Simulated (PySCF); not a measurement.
Trends in electronic spectra. Level of theory: TDDFT PBE0/def2-SVPD, vertical, gas phase, core orbitals frozen in the response in PySCF 2.14.0, density-fitted response routines. Geometries: GFN2-xTB; one conformer of each isolated species. Triplets are in the Tamm–Dancoff approximation.

**Question.** Rank by computed HOMO–LUMO gap, highest first.
A. `C#CC1=NSC(OC)=C1`
B. `C#CC(=C)C(C)=S`
C. `Oc1c[nH]c2ccsc12`
D. `FC1=CCC(F)=CO1`
E. `CC#CCCl`
F. `[H]/N=C(\C)CN=C`
G. `C=Nc1csccc1=O`
H. `CPC(C)=O`

**Answer.** E (7.38 eV), F (6.75 eV), D (6.50 eV), H (5.81 eV), A (5.68 eV), C (5.29 eV), G (4.69 eV), B (3.60 eV).

```
          SMILES  gap (eV)  T1 (eV)  HOMO (eV)  S1 (eV)  first f ≥ 0.01 (nm)  α (au)    S1 mainly
         CC#CCCl      7.38     4.94      -7.67     5.69                  199    63.8    H→L (96%)
 [H]/N=C(\C)CN=C      6.75     4.07      -7.31     4.90                  234    65.1  H-1→L (84%)
  FC1=COC(F)=CC1      6.50     3.93      -6.69     5.32                  233    59.4    H→L (99%)
        CPC(C)=O      5.81     3.23      -6.76     3.90                  218    66.8    H→L (88%)
  C#Cc1cc(OC)sn1      5.68     3.39      -6.94     5.13                  242   101.0    H→L (88%)
Oc1c[nH]c2ccsc12      5.29     3.25      -5.61     4.59                  265    96.8  H→L+1 (98%)
   C=Nc1csccc1=O      4.69     2.68      -6.42     3.68                  337   103.9  H→L+1 (89%)
  C#CC(=C)C(C)=S      3.60     1.61      -6.47     2.03                  321    93.8    H→L (99%)
```

H and L stand for HOMO and LUMO.

- `CC#CCCl`: Löwdin shares by element: HOMO carbon 85% (atoms not listed hold the other 15%); LUMO carbon 48% or more, chlorine 39%.
- `[H]/N=C(\C)CN=C`: Löwdin shares by element: HOMO nitrogen 54% or more, carbon 18% or more, hydrogen 8% or more (atoms not listed hold the other 20%); LUMO carbon 39% or more, nitrogen 29% or more, hydrogen 7% or more (atoms not listed hold the other 25%).
- `FC1=COC(F)=CC1`: Löwdin shares by element: HOMO carbon 44% or more, oxygen 21% (atoms not listed hold the other 35%); LUMO carbon 69% or more (atoms not listed hold the other 31%).
- `CPC(C)=O`: Löwdin shares by element: HOMO oxygen 37%, phosphorus 34%, carbon 18% or more; LUMO carbon 44% or more, oxygen 31%, phosphorus 12%.
- `C#Cc1cc(OC)sn1`: Löwdin shares by element: HOMO sulfur 23%, nitrogen 20%, carbon 12% or more, oxygen 11% (atoms not listed hold the other 34%); LUMO carbon 29% or more, nitrogen 22%, sulfur 18% (atoms not listed hold the other 31%).
- `Oc1c[nH]c2ccsc12`: Löwdin shares by element: HOMO carbon 50% or more, nitrogen 10% (atoms not listed hold the other 39%); LUMO carbon 53% or more, sulfur 16% (atoms not listed hold the other 31%).
- `C=Nc1csccc1=O`: Löwdin shares by element: HOMO nitrogen 22%, sulfur 17%, oxygen 13%, carbon 12% or more (atoms not listed hold the other 36%); LUMO carbon 34% or more, oxygen 19%, sulfur 16% (atoms not listed hold the other 32%).
- `C#CC(=C)C(C)=S`: Löwdin shares by element: HOMO sulfur 73%, carbon 15% or more; LUMO carbon 56% or more, sulfur 28% (atoms not listed hold the other 16%).

Cost: 8 timed runs behind this (TDDFT PBE0/def2-SVPD; inputs of 10 to 14 atoms) needed 10 to 66 s of wall time each (median 29 s), on one thread of various Arm Neoverse and Intel Xeon processors. The hosts were shared with other jobs, which can slow a run.
